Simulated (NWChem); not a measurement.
System: GaAsH5F; SMILES of its parts [AsH3].[F][GaH2]

```xyz
8

Ga    -0.4672     1.2271    -0.0040
H     -1.2640     1.2446     1.3550
H     -0.9094     1.6974    -1.4412
F      1.3264     1.1977     0.2186
As    -0.0408    -1.4081    -0.3772
H      0.7346    -2.0227     0.7808
H      1.0183    -1.6601    -1.4424
H     -0.9004    -2.6369    -0.6867
```
Atoms are numbered in this order, from 1.

Level: PBE-D3(BJ)/def2-SVP (NWChem), optimised geometry, unscaled harmonic frequencies. 

Problem. List the harmonic frequencies with IR intensities, and the thermochemistry.

Solution. 
```
frequency (cm⁻¹)  IR intensity (km/mol)
----------------  ---------------------
76                                 10.6
108                                 0.3
132                                17.4
209                                 0.0
296                                 0.1
408                                 1.9
505                                48.8
613                               164.8
631                               167.3
710                                85.9
883                                57.8
974                                 8.1
975                                 7.8
1921                               57.7
1929                              219.3
2172                              103.7
2219                               34.9
2232                               35.4
```

```json
{
  "zero_point_energy": "24.3 kcal/mol",
  "thermal correction to the enthalpy at 298.15 K (with zero-point energy)": "29.3 kcal/mol",
  "heat capacity Cv": "22.1 cal/(mol K)",
  "entropy at 298.15 K and 1 atm (symmetry number 1)": "85.2 cal/(mol K)",
  "dipole_moment": "3.52 D"
}
```

Rigid rotor and harmonic oscillator; modes under 100 cm⁻¹ make the entropy uncertain.
